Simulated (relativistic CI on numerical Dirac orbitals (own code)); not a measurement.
**Electric-dipole transitions in Ds XIV**

These numbers are calculated, not measured: Dirac-Coulomb-Breit CI, KLI orbitals optimised for each configuration, model QED, unscaled Slater integrals (own radial code, finite nucleus).

Configurations in the expansion (outside the closed core [Xe] 4f14): 5d10.5f11.6s2.6p6, 5d10.5f13.6s2.6p4, 5d10.5f12.6s2.6p5, 5d10.5f11.6s2.6p5.6d, 5d10.5f13.6p6, 5d10.5f12.6s.6p6, 5d10.5f13.6s.6p5, 5d10.5f12.6s2.6p4.6d, 5d10.5f11.6s2.6p5.6f, 5d10.5f11.6s.6p6.6d, 5d10.5f12.6s2.6p4.7s, 5d10.5f11.6s2.6p5.7s, 5d10.5f12.6s2.6p4.7p, 5d10.5f10.6s2.6p6.7s, 5d9.5f12.6s2.6p6, 5d10.5f12.6p6.7s, 5d10.5f11.6s.6p6.7s, 5d9.5f13.6s.6p6. Levels of other configurations are missing.

| λ vac (Å) | Lower | Upper | A (s⁻¹) | gf | Branching (%) |
| --- | --- | --- | --- | --- | --- |
| 140.27 | 5d10.5f13.6s2.6p4 2G°_9/2 [1] | 5d10.5f12.6s2.6p4.6d 2G_9/2 [395] | 8.52e+09 | 2.51e-01 | 19.0 |
| 140.41 | 5d10.5f13.6s2.6p4 4G°_11/2 [2] | 5d10.5f12.6s2.6p4.6d 2G_9/2 [395] | 1.67e+10 | 4.93e-01 | 37.2 |
| 140.93 | 5d10.5f13.6s2.6p4 4G°_11/2 [2] | 5d10.5f12.6s2.6p4.6d 4I_11/2 [382] | 7.98e+09 | 2.85e-01 | 25.7 |
| 141.76 | 5d10.5f13.6s2.6p4 2D°_3/2 [3] | 5d10.5f12.6s2.6p4.6d 2F_5/2 [386] | 3.62e+10 | 6.54e-01 | 46.7 |
| 141.77 | 5d10.5f13.6s2.6p4 4G°_11/2 [2] | 5d10.5f12.6s2.6p4.6d 4H_13/2 [363] | 8.96e+09 | 3.78e-01 | 71.4 |
| 142.56 | 5d10.5f13.6s2.6p4 2G°_9/2 [1] | 5d10.5f12.6s2.6p4.6d 2H_11/2 [344] | 9.58e+09 | 3.50e-01 | 74.8 |
| 142.78 | 5d10.5f13.6s2.6p4 2F°_7/2 [4] | 5d10.5f12.6s2.6p4.6d 4F_9/2 [364] | 1.35e+10 | 4.12e-01 | 55.2 |
| 143.13 | 5d10.5f13.6s2.6p4 2G°_9/2 [1] | 5d10.5f12.6s2.6p4.6d 4G_11/2 [333] | 2.75e+10 | 1.01e+00 | 52.4 |
| 143.28 | 5d10.5f13.6s2.6p4 4G°_11/2 [2] | 5d10.5f12.6s2.6p4.6d 4G_11/2 [333] | 1.90e+10 | 7.03e-01 | 36.2 |
| 143.32 | 5d10.5f13.6s2.6p4 2G°_9/2 [1] | 5d10.5f12.6s2.6p4.6d 4G_11/2 [330] | 2.26e+10 | 8.34e-01 | 47.3 |
| 143.47 | 5d10.5f13.6s2.6p4 4G°_11/2 [2] | 5d10.5f12.6s2.6p4.6d 4G_11/2 [330] | 1.66e+10 | 6.14e-01 | 34.8 |
| 143.81 | 5d10.5f13.6s2.6p4 4G°_11/2 [2] | 5d10.5f12.6s2.6p4.6d 4H_13/2 [326] | 6.74e+10 | 2.93e+00 | 88.6 |
| 144.16 | 5d10.5f13.6s2.6p4 2F°_7/2 [4] | 5d10.5f12.6s2.6p4.6d 2F_7/2 [335] | 1.48e+10 | 3.70e-01 | 42.7 |
| 144.54 | 5d10.5f13.6s2.6p4 2G°_9/2 [1] | 5d10.5f12.6s2.6p4.6d 4F_9/2 [311] | 2.12e+10 | 6.62e-01 | 63.6 |
| 144.96 | 5d10.5f13.6s2.6p4 2G°_9/2 [1] | 5d10.5f12.6s2.6p4.6d 4F_9/2 [306] | 8.67e+09 | 2.73e-01 | 49.2 |
| 145.40 | 5d10.5f13.6s2.6p4 4G°_11/2 [2] | 5d10.5f12.6s2.6p4.6d 2K_13/2 [302] | 7.20e+09 | 3.19e-01 | 83.7 |
| 146.59 | 5d10.5f13.6s2.6p4 2G°_9/2 [1] | 5d10.5f12.6s2.6p4.6d 2G_9/2 [284] | 7.90e+09 | 2.54e-01 | 41.4 |
| 200.67 | 5d10.5f12.6s2.6p5 4G°_11/2 [14] | 5d10.5f12.6s2.6p4.6d 2G_9/2 [395] | 1.07e+10 | 6.47e-01 | 23.9 |
| 202.85 | 5d10.5f12.6s2.6p5 4H°_13/2 [13] | 5d10.5f12.6s2.6p4.6d 4I_15/2 [358] | 1.23e+10 | 1.22e+00 | 79.6 |
| 215.91 | 5d10.5f12.6s2.6p5 4I°_15/2 [15] | 5d10.5f12.6s2.6p4.6d 4H_13/2 [265] | 1.35e+10 | 1.32e+00 | 61.2 |

Terms are leading LS components. Brackets give the number of a level in order of energy, since labels repeat. The list gives strong lines, with weight on those to low levels, without lines whose two gauges differ by over a factor of 2.5, among the lowest 400 of 9935 levels, so that lines to higher ones, which can be the strongest, are missing. Levels whose partners in the same complex of configurations lie outside the list can be far off, and so can their lines. Rates are taken at the computed energies, electric ones in the length gauge.

At this charge transitions that keep the count of f electrons are usually good to a few per cent. Levels and lines within the n = 5 or 6 shells can be off by up to 10 % or somewhat more, and those that change n by about 2 %, since core polarisation is missing. Levels that differ in their count of f electrons can be misplaced by several ten thousand cm⁻¹, since the correlation energy of f electrons is missing or only estimated; rates across such gaps can be off by orders of magnitude. The computed lowest level isn't the tabulated ground level, which NIST ASD gives as 5f11 4I°15/2; for such ions that label comes from theory and may be the wrong one.

LS names give the leading component of a level, which can be under half, so a name can repeat, a term be missing and a line seem to break the LS rules.

Timing: the run behind this needed 23 s (wall time) on one thread (processor not recorded).
